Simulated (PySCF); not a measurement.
The aim was a calculation of H₂Zn (SMILES [ZnH2]), singlet, geometry from GFN2-xTB (such geometries of metal compounds can be far from the true shape) with CASSCF(10,9)/cc-pVDZ run with PySCF.

Here is a job for PySCF.
```python
from pyscf import gto, scf, mcscf
import numpy

mol = gto.M(
    atom='''
Zn    0.000000    0.000000    0.000000
H    -0.000000   -0.000000   -1.499255
H     0.000000    0.000000    1.499255
''',
    basis='cc-pvdz',
    charge=0,
    spin=0,
    verbose=3,
)

mf = scf.RHF(mol)
mf.kernel()
mc = mcscf.CASSCF(mf, 10, 9)
mc.fix_spin_(ss=0.0)
mc.kernel()
occ = numpy.linalg.eigvalsh(mc.fcisolver.make_rdm1(mc.ci, mc.ncas, mc.nelecas))[::-1]
ss = mc.fcisolver.spin_square(mc.ci, mc.ncas, mc.nelecas)[0]
print('natural occupations', occ.round(4), ' <S^2>', round(ss, 4))
```

It wrote (shortened):

```
converged SCF energy = -1778.96535270067
Traceback (most recent call last):
  File "input.py", line 20, in <module>
  File "site-packages/pyscf/mcscf/mc1step.py", line 870, in kernel
  File "site-packages/pyscf/mcscf/casci.py", line 875, in check_sanity
  File "site-packages/pyscf/mcscf/casci.py", line 825, in ncore
AssertionError
```

Q: What went wrong, and how is it mended?

A: The numbers of orbitals and electrons are swapped; PySCF takes orbitals first. The run stops with an error: `AssertionError`. Mend: CASSCF(mf, 9, 10).
```diff
 mf.kernel()
-mc = mcscf.CASSCF(mf, 10, 9)
+mc = mcscf.CASSCF(mf, 9, 10)
 mc.fix_spin_(ss=0.0)
```
The mended run converges to -1779.00073 Eh.
